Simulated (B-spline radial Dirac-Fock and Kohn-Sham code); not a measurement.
**Internal conversion coefficients of Fm at 195 keV**

Z = 100 (fermium), transition energy 195 keV. Model: a Dirac-Hartree-Slater potential of the neutral atom with a Latter tail (no hole, which puts coefficients of high multipoles low close above an edge), finite nucleus with surface currents. Program: a radial B-spline solver. Subshells that would emit electrons below 1 keV are left out.

Input of the calculation (task.json; shells as n, l, electrons):

```json
{"items": [{
  "Z": 100,
  "q": 0,
  "cfg": [[1, 0, 2], [2, 0, 2], [2, 1, 6], [3, 0, 2], [3, 1, 6], [3, 2, 10], [4, 0, 2], [4, 1, 6], [4, 2, 10], [4, 3, 14], [5, 0, 2], [5, 1, 6], [5, 2, 10], [5, 3, 12], [6, 0, 2], [6, 1, 6], [7, 0, 2]],
  "A": 257,
  "rrms": 5.8852,
  "do": "conversion",
  "gamma": [195.0],
  "edges": {"K": 142659.17, "L1": 27619.22, "L2": 26792.77, "L3": 20893.04, "M1": 7179.71, "M2": 6784.93, "M3": 5392.11, "M4": 4760.33, "M5": 4491.54, "N1": 1925.93, "N2": 1739.42, "N3": 1359.21, "N4": 1061.41, "N5": 993.46, "N6": 599.63, "N7": 580.56, "O1": 445.89, "O2": 367.88, "O3": 268.68, "O4": 153.36, "O5": 138.57, "P1": 64.3}
}]}
```

Launch: `python xray2_run.py task.json out`

| subshell | electron energy (keV) | E1 | E2 | E4 | M1 | M3 |
| --- | --- | --- | --- | --- | --- | --- |
| K | 52.34 | 0.0915 | 0.134 | 0.317 | 5.37 | 23.6 |
| L1 | 167.38 | 0.0125 | 0.0819 | 6.57 | 1.02 | 26.5 |
| L2 | 168.21 | 0.00619 | 0.638 | 77.0 | 0.153 | 5.26 |
| L3 | 174.11 | 0.00380 | 0.264 | 21.7 | 0.00377 | 21.5 |
| M1 | 187.82 | 0.00294 | 0.0244 | 2.45 | 0.249 | 8.07 |
| M2 | 188.22 | 0.00153 | 0.178 | 25.2 | 0.0420 | 1.69 |
| M3 | 189.61 | 0.00101 | 0.0786 | 6.88 | 0.00107 | 7.03 |
| M4 | 190.24 | 5.58e-05 | 0.00131 | 1.63 | 5.68e-05 | 0.137 |
| M5 | 190.51 | 5.72e-05 | 0.000530 | 1.13 | 3.08e-05 | 0.0590 |
| total |  | 0.122 | 1.51 | 157 | 6.95 | 101 |

Question: For a pure M1 transition, what fraction of decays emits a photon?

Answer: 1/(1 + α) = 0.126 with the total α = 6.95; the total includes the outer subshells that are not listed.
